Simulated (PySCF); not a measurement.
Constitutional isomers with formula CH5BSi. Gas-phase values, no solvent. One relaxed conformer stands for each flexible species; it need not be the lowest. Strings in code marks are SMILES.

The LUMO from two functionals at the same geometries (B3LYP-D3(BJ)/def2-TZVP), both in PySCF: PBE-D3(BJ)/def2-TZVP and B3LYP-D3(BJ)/def2-TZVP. B3LYP has the VWN-RPA correlation part, as in Gaussian. 

```tsv
species	PBE-D3(BJ)/def2-TZVP (eV)	B3LYP-D3(BJ)/def2-TZVP (eV)
`B1C[SiH2]1`	-2.36	-1.62
`B[SiH]=C`	-3.83	-3.13
`CB=[SiH2]`	-3.12	-2.34
`B=C[SiH3]`	-2.40	-1.64
`C=B[SiH3]`	-2.90	-2.13
```

Over these rows, drawn at random from the members with no instability flagged (it was tested for open shells, ions and some series alone), PBE minus B3LYP-D3(BJ): mean -0.75 eV, from -0.78 eV to -0.70 eV.
